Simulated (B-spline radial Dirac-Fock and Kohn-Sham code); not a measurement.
Z = 115 (moscovium), transition energy 556 keV. Method: a Dirac-Hartree-Slater potential of the neutral atom with a Latter tail (no hole, which puts coefficients of high multipoles low close above an edge), finite nucleus with surface currents. Computed with an atomic code on a B-spline grid. Subshells that would emit electrons below 1 keV are left out.

Task: A pure transition shows α(K) = 3.22, L1/L2 = 2.58 and L1/L3 = 2.37. What is its multipolarity?
A. M4
B. E2
C. E1
D. E3
E. M2
F. M1
G. M3
H. E4

Result: A. For comparison, α(K), L1/L2, L1/L3 are E1 0.0171, 2.32, 9.57; E2 0.0641, 0.487, 4.43; E3 0.138, 0.336, 4.84; E4 0.246, 0.275, 4.40; M1 1.15, 3.98, 720; M2 1.82, 3.96, 30.7; M3 2.39, 3.14, 5.84.
